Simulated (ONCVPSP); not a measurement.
**sulfur (S) ONCV: all-electron and pseudo phase curves**

S (Z = 16), optimised norm-conserving Vanderbilt (ONCV), made with ONCVPSP 4.0.1 (Wu-Cohen, scalar-relativistic). Core [Ne], reference 3s2 3p4. Waves: 3s: rc 1.15 bohr, ncon 5, nbas 9, qcut 5.4 1/bohr, 2 projectors, debl 1.8 Ha; 3p: rc 1.30 bohr, ncon 4, nbas 7, qcut 5.4 1/bohr, 2 projectors, debl 3.1 Ha; d scattering state at 0.31 Ha: rc 1.30 bohr, ncon 4, nbas 7, qcut 6.3 1/bohr, 2 projectors, debl 2.2 Ha. Local part: polynomial inside 1.05 bohr (lpopt 3, dvloc0 0 Ha). Core correction: Teter function, fcfact 2.25, rcfact 1.75.

The phase is arctan(r·R′/R) of the radial function R(r), unwrapped; energies in Ha, scanned from -2 to 5 Ha. A pole is an energy at which the radial function vanishes at the test radius. The pseudo phase is shifted by a multiple of π to meet the all-electron one at the reference energy, and phase errors are pseudo minus all-electron; the curves can meet again beyond the range given. Levels narrower than the energy grid can be missing from the lists of poles.

```
channel  radius (bohr)  reference energy (Ha)  poles, all-electron  poles, pseudo  unbroken range about the reference energy with phases within 0.05 rad  phase error 1 Ha above the reference energy (rad)
      s           1.17                  -0.63                 none           none                                                        the whole range                                             +0.000
      p           1.32                  -0.26                 4.42           4.38                                                        the whole range                                             -0.001
      d           1.32                   0.31                 3.89           3.89                                                        the whole range                                             +0.000
```

Note: ghosts flagged at negative energy: s at -187.6 eV; no localised positive-energy state flagged. A true bound ghost makes a file unfit for plane-wave use.

Phases in the s channel:

```json
{"E (Ha)": "-1.98", "all-electron": "0.604", "pseudo": "0.604"}
{"E (Ha)": "-1.80", "all-electron": "0.523", "pseudo": "0.523"}
{"E (Ha)": "-1.62", "all-electron": "0.431", "pseudo": "0.432"}
{"E (Ha)": "-1.44", "all-electron": "0.329", "pseudo": "0.329"}
{"E (Ha)": "-1.26", "all-electron": "0.216", "pseudo": "0.216"}
{"E (Ha)": "-1.08", "all-electron": "0.094", "pseudo": "0.094"}
{"E (Ha)": "-0.90", "all-electron": "-0.035", "pseudo": "-0.035"}
{"E (Ha)": "-0.72", "all-electron": "-0.166", "pseudo": "-0.166"}
{"E (Ha)": "-0.54", "all-electron": "-0.295", "pseudo": "-0.295"}
{"E (Ha)": "-0.36", "all-electron": "-0.419", "pseudo": "-0.419"}
{"E (Ha)": "-0.18", "all-electron": "-0.535", "pseudo": "-0.535"}
{"E (Ha)": "0.00", "all-electron": "-0.640", "pseudo": "-0.640"}
{"E (Ha)": "0.18", "all-electron": "-0.734", "pseudo": "-0.734"}
{"E (Ha)": "0.36", "all-electron": "-0.817", "pseudo": "-0.817"}
{"E (Ha)": "0.54", "all-electron": "-0.891", "pseudo": "-0.891"}
{"E (Ha)": "0.72", "all-electron": "-0.956", "pseudo": "-0.956"}
{"E (Ha)": "0.90", "all-electron": "-1.013", "pseudo": "-1.013"}
{"E (Ha)": "1.08", "all-electron": "-1.063", "pseudo": "-1.063"}
{"E (Ha)": "1.26", "all-electron": "-1.108", "pseudo": "-1.108"}
{"E (Ha)": "1.44", "all-electron": "-1.147", "pseudo": "-1.147"}
{"E (Ha)": "1.62", "all-electron": "-1.183", "pseudo": "-1.183"}
{"E (Ha)": "1.80", "all-electron": "-1.215", "pseudo": "-1.215"}
{"E (Ha)": "1.98", "all-electron": "-1.244", "pseudo": "-1.244"}
{"E (Ha)": "2.16", "all-electron": "-1.270", "pseudo": "-1.270"}
{"E (Ha)": "2.34", "all-electron": "-1.294", "pseudo": "-1.293"}
{"E (Ha)": "2.52", "all-electron": "-1.315", "pseudo": "-1.315"}
{"E (Ha)": "2.70", "all-electron": "-1.335", "pseudo": "-1.335"}
{"E (Ha)": "2.88", "all-electron": "-1.354", "pseudo": "-1.353"}
{"E (Ha)": "3.06", "all-electron": "-1.371", "pseudo": "-1.371"}
{"E (Ha)": "3.24", "all-electron": "-1.387", "pseudo": "-1.386"}
{"E (Ha)": "3.42", "all-electron": "-1.401", "pseudo": "-1.401"}
{"E (Ha)": "3.60", "all-electron": "-1.415", "pseudo": "-1.415"}
{"E (Ha)": "3.78", "all-electron": "-1.428", "pseudo": "-1.428"}
{"E (Ha)": "3.96", "all-electron": "-1.440", "pseudo": "-1.440"}
{"E (Ha)": "4.14", "all-electron": "-1.452", "pseudo": "-1.452"}
{"E (Ha)": "4.32", "all-electron": "-1.463", "pseudo": "-1.462"}
{"E (Ha)": "4.50", "all-electron": "-1.474", "pseudo": "-1.473"}
{"E (Ha)": "4.68", "all-electron": "-1.484", "pseudo": "-1.483"}
{"E (Ha)": "4.86", "all-electron": "-1.493", "pseudo": "-1.492"}
```

The ONCVPSP run behind this needed 2.9 s on one thread (processor not recorded).
